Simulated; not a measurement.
The numbers below are computed, except where a source is named.
Q: Ac9+, 80 electrons, occupied as [Hg] (the NIST ground configuration). Code: a radial shooting solver on a logarithmic mesh with Libxc functionals. Model: non-relativistic Kohn-Sham, PBE, spin-polarised, spherical densities, point nucleus; relativity is left out, which matters for an element this heavy. Some entries of the table are withheld. Estimate them.

| orbital | occ. | eigenvalue (hartree) | <r^2> (bohr^2) | r(max) (bohr) |
|---|---|---|---|---|
| 1s | 2 | -3449.347 | 0.0003858 | 0.01128 |
| 2s | 2 | (1) | 0.005942 | 0.06111 |
| 2p | 6 | -576.9620 | 0.004367 | 0.04731 |
| 3s | 2 | -151.4288 | (2) | 0.1656 |
| 3p | 6 | -141.7217 | 0.03291 | 0.1552 |
| 3d | 10 | -123.5926 | 0.02499 | 0.1212 |
| 4s | 2 | -40.22710 | 0.1641 | 0.3628 |
| 4p | 6 | -35.81018 | 0.1655 | 0.3599 |
| 4d | 10 | -27.59767 | 0.1661 | 0.3482 |
| 4f | 14 | -16.28668 | 0.1617 | 0.2984 |
| 5s | 2 | -11.65899 | 0.7113 | 0.7562 |
| 5p | 6 | -9.99686 | 0.7811 | 0.7825 |
| 5d | 10 | -7.11576 | 0.9843 | 0.8496 |
| 6s | 2 | -4.66463 | (3) | 1.548 |

A: 
(1) 2s eigenvalue (hartree): -596.9738
(2) 3s <r^2> (bohr^2): 0.03601
(3) 6s <r^2> (bohr^2): 2.869

Time and hardware: the run behind this needed 0.21 s (wall time) on one thread (processor not recorded).
